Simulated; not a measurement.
Born–Oppenheimer molecular dynamics of ClFH4NO2Ta (10 atoms, charge 0, multiplicity 1). It starts from a relaxed structure.

Level of theory: RKS BHLYP-D4/def2-SVP.

```yaml
ensemble: NVE (velocity Verlet)
time_step: 3 fs
steps_asked: 40
starting_velocities_drawn_for: 700 K
seed: 698657
```

First frame:

```xyz
10
Properties=species:S:1:pos:R:3
Ta -0.038 0.164 0.094
F 1.583 1.103 -0.195
Cl 1.044 -1.010 1.827
N 0.158 -0.324 -1.797
H -0.469 -0.917 -2.315
H 0.913 0.031 -2.364
O -0.998 1.733 0.484
H -1.870 2.108 0.416
O -1.518 -1.000 0.180
H -2.038 -1.790 0.259
```

(1) What does the run give?

(2) What happens to the structure?

(3) How do temperature and energy run in time?

Results:

(1) The calculation hadn't finished when its time ran out.

```
steps done                                               : 14
time covered                                             : 42 fs
mean temperature over the second half                    : 4690067 K
spread of the potential energy over the second half      : 379.6 meV per atom
mean potential energy of the second half above the start : 4718.6 meV per atom
```

The conserved energy changed by up to 490000 meV per atom, so the integration failed: the time step of 3 fs is too long for the fastest motions that this run met, and the later frames carry no physical meaning.

(2) Parted: Ta1–O7 1.88 → 4.50 Å, Ta1–O9 1.88 → 17.64 Å, N4–H5 1.01 → 30.41 Å, N4–H6 1.01 → 25.98 Å, O7–H8 0.95 → 8.18 Å, O9–H10 0.95 → 261.45 Å. It ends as ClFNTa + H + H + H + H + O + O. Pairs count as bonded within 1.25 times the sum of covalent radii (0.12 Å more for H–H). Another seed would give other details.

(3) 
```json
{"time (fs)": "0.0", "T (K)": "700", "potential energy less start (eV)": "0.000", "conserved less start (meV/atom)": "0.00"}
{"time (fs)": "3.0", "T (K)": "675", "potential energy less start (eV)": "0.208", "conserved less start (meV/atom)": "18.26"}
{"time (fs)": "6.0", "T (K)": "1642", "potential energy less start (eV)": "1.353", "conserved less start (meV/atom)": "232.69"}
{"time (fs)": "9.0", "T (K)": "3817", "potential energy less start (eV)": "8.150", "conserved less start (meV/atom)": "1137.30"}
{"time (fs)": "12.0", "T (K)": "3030", "potential energy less start (eV)": "9.426", "conserved less start (meV/atom)": "1183.50"}
{"time (fs)": "15.0", "T (K)": "1057396", "potential energy less start (eV)": "54.483", "conserved less start (meV/atom)": "114719.15"}
{"time (fs)": "18.0", "T (K)": "4425328", "potential energy less start (eV)": "35.201", "conserved less start (meV/atom)": "461062.02"}
{"time (fs)": "21.0", "T (K)": "4570944", "potential energy less start (eV)": "48.947", "conserved less start (meV/atom)": "477494.43"}
{"time (fs)": "24.0", "T (K)": "4702449", "potential energy less start (eV)": "52.940", "conserved less start (meV/atom)": "491492.44"}
{"time (fs)": "27.0", "T (K)": "4705962", "potential energy less start (eV)": "48.677", "conserved less start (meV/atom)": "491429.47"}
{"time (fs)": "30.0", "T (K)": "4712838", "potential energy less start (eV)": "40.113", "conserved less start (meV/atom)": "491284.00"}
{"time (fs)": "33.0", "T (K)": "4710621", "potential energy less start (eV)": "42.985", "conserved less start (meV/atom)": "491341.98"}
{"time (fs)": "36.0", "T (K)": "4707891", "potential energy less start (eV)": "45.884", "conserved less start (meV/atom)": "491349.57"}
{"time (fs)": "39.0", "T (K)": "4705653", "potential energy less start (eV)": "48.223", "conserved less start (meV/atom)": "491352.11"}
{"time (fs)": "42.0", "T (K)": "4704178", "potential energy less start (eV)": "49.718", "conserved less start (meV/atom)": "491349.02"}
```

Run time: 31 min on 2 threads of AMD EPYC (Zen 3), with other jobs on the host, peak memory 0.39 GiB.
